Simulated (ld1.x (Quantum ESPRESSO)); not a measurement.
**What one change does to a pseudopotential (americium, TM)**

ld1.x (Quantum ESPRESSO) 7.5 input, shortened:

```
&input
   title='Am', zed=95., rel=1, dft='PBE', iswitch=3,
   config='[Rn] 5f7 6d0 7s2 7p0'
 /
 &inputp
   pseudotype=2, tm=.true., lloc=0,
   nlcc=.true., rcore=0.80
 /
4
7P  2  1   0.00   0.00  4.20  4.20  0.0
6D  3  2   0.00   0.00  3.25  3.25  0.0
5F  4  3   7.00   0.00  1.30  1.30  0.0
7S  1  0   2.00   0.00  3.10  3.10  0.0
 &test
   configts(1)='5f7 6d0 7s2 7p0'
 /
```

All-electron outer shells of the reference configuration (PBE, scalar-relativistic, ld1.x):

| shell | level (eV) | outermost node (bohr) | outermost maximum (bohr) |
| --- | --- | --- | --- |
| 6s | -50.82 | 0.73 | 1.26 |
| 6p | -22.86 | 0.83 | 1.52 |
| 7s | -3.88 | 1.66 | 3.43 |
| 5f | -2.53 | 0.41 | 0.96 |
| 6d | -1.18 | 1.01 | 2.45 |
| 7p | -0.94 | 2.15 | 5.12 |

Change: wave 7s (bound): rc 3.10 bohr becomes 7s (bound): rc 2.42 bohr.

Cutoffs: the cutoffs (Ry, on a coarse ladder) from which the occupation-weighted sum of valence levels, in a spherical-Bessel basis at the reference potential, stays within 10 and 1 mRy of its value at 400 Ry; they do not see the model core or the augmentation charge, which bear on the density cutoff. Errors are all-electron minus pseudo energies relative to the spin-unpolarised reference configuration.

Q: What does the change do?

A: The potential gets neither clearly harder nor softer (140 Ry and 160 Ry → 140 Ry and 160 Ry); the f channel sets the loose cutoff, while the largest relative change is in s, which becomes harder; of the 7 tests that both files solve, the error grows in 1 and shrinks in 5 by more than 15 % and 0.3 meV (median size 549.7 → 75.0 meV); neither file shows a bound ghost at the reference potential, the only one tested.

| quantity | base | changed |
| --- | --- | --- |
| cutoff, loose | 140 Ry | 140 Ry |
| cutoff, tight | 160 Ry | 160 Ry |
| loose cutoff by channel (10 mRy a level) | f 120 Ry, s 6 Ry | f 120 Ry, s 10 Ry |
| bound ghosts | none | none |
| error for 5f7 6d0 7s1 7p0, meV [ΔE 6.39 eV] | -16 | -7.9 |
| error for 5f7 6d0 7s0 7p0, meV [ΔE 18.27 eV] | -92 | -75 |
| error for 5f6 6d0 7s0 7p0, meV [ΔE 40.96 eV] | -1242 | -1470 |
| error for 5f6 6d1 7s1 7p0, meV [ΔE 9.68 eV] | -550 | -238 |
| error for 5f6 6d0 7s2 7p0, meV [ΔE 7.92 eV] | -799 | +44 |
| error for 5f5 6d0 7s0 7p0, meV [ΔE 77.99 eV] | -4984 | -5588 |
| error for 5f7 6d0 7s1.5 7p0, meV [ΔE 2.55 eV] | -4.1 | -2.4 |
| s: phases at 4.55 bohr within 0.05 rad from the reference energy up to (Ry; the scan ends near 5) | 0.8 | 0.2 |
| p: phases at 4.55 bohr within 0.05 rad from the reference energy up to (Ry; the scan ends near 5) | 1.0 | 1.2 |
| d: phases at 4.55 bohr within 0.05 rad from the reference energy up to (Ry; the scan ends near 5) | 0.7 | 0.8 |
| f: phases at 4.55 bohr within 0.05 rad from the reference energy up to (Ry; the scan ends near 5) | 0.4 | 0.4 |

Base: These tests converged, but a pseudo level misses the all-electron one widely, so the file describes the atom poorly there or has found another state: 5f6 6d0 7s0 7p0: 5f by 2.4 eV (a node warning on the way); 5f5 6d0 7s0 7p0: 5f by 5.2 eV. Changed file: These tests converged, but a pseudo level misses the all-electron one widely, so the file describes the atom poorly there or has found another state: 5f6 6d0 7s0 7p0: 5f by 2.7 eV (a node warning on the way); 5f5 6d0 7s0 7p0: 5f by 5.6 eV (a node warning on the way).

The phases are scanned on a grid, which can step over a narrow ghost, so a range of agreement may be shorter than given.

Timing: of two timed runs behind this, the shorter needed 3 s of wall time and the longer 3.1 s, on one thread (processor not recorded).
